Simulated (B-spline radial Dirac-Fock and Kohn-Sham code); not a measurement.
The computed values come from an atomic code on a B-spline grid: Dirac-Fock ΔSCF + Breit + QED. Electron correlation is not included.

Question: An atom or ion in its tabulated ground configuration has these computed binding energies (the last is its least bound level). Which is it?

| level | binding energy (eV) |
| --- | --- |
| 2s | 24584.7 |
| 2p3/2 | 19022.6 |
| 3d5/2 | 4065.2 |
| 4d5/2 | 923.8 |
| 4f7/2 | 527.3 |
| 5p3/2 | 294.2 |
| 5f | 51.33 |

Answer: Cm⁴⁺: Z = 96 with 92 electrons, [Rn] 5f6.

Question: An atom or ion in its tabulated ground configuration has these computed binding energies (the last is its least bound level). Which is it?

| level | binding energy (eV) |
| --- | --- |
| 1s | 88468.2 |
| 2p3/2 | 13496.4 |
| 3s | 4308.3 |
| 3p1/2 | 4010.2 |
| 3d5/2 | 2936.1 |
| 4p1/2 | 1207.7 |
| 5p | 474.2 |

Answer: Pb¹⁹⁺: Z = 82 with 63 electrons, [Kr] 4d10 4f14 5s2 5p1. The hydrogen-like estimate √(E/Ry) = 80.6 for the K level lies 1.4 below Z (screening lowers it, relativity raises it); the outermost level, at 474.2 eV, fixes the charge.

Question: Identify the element and charge state from the binding energies below (tabulated ground configuration; the least bound level is included).

```csv
level,binding energy (eV)
1s,76376.7
2s,15427.0
2p3/2,13329.1
3p1/2,5123.7
3p3/2,4771.9
3d3/2,4371.0
4s,2616.1
```

Answer: Os⁴⁷⁺: Z = 76 with 29 electrons, [Ar] 3d10 4s1. The hydrogen-like estimate √(E/Ry) = 74.9 for the K level lies 1.1 below Z (screening lowers it, relativity raises it); the outermost level, at 2616.1 eV, fixes the charge.

Question: An atom or ion in its tabulated ground configuration has these computed binding energies (the last is its least bound level). Which is it?

```tsv
level	binding energy (eV)
1s	167730.5
2s	42650.9
2p	37443.1
```

Answer: Lr⁹⁸⁺: Z = 103 with 5 electrons, [He] 2s2 2p1. The hydrogen-like estimate √(E/Ry) = 111.0 for the K level lies 8.0 above Z (screening lowers it, relativity raises it); the outermost level, at 37443.1 eV, fixes the charge.

Question: An atom or ion in its tabulated ground configuration has these computed binding energies (the last is its least bound level). Which is it?

```
level  binding energy (eV)
    K              76972.7
   L1              17535.6
   L2              17019.6
   L3              15552.4
   M1               7108.1
 M2,3               6692.9
```

Answer: Re⁶²⁺: Z = 75 with 13 electrons, [Ne] 3s2 3p1. The hydrogen-like estimate √(E/Ry) = 75.2 for the K level lies 0.2 above Z (screening lowers it, relativity raises it); the outermost level, at 6692.9 eV, fixes the charge.
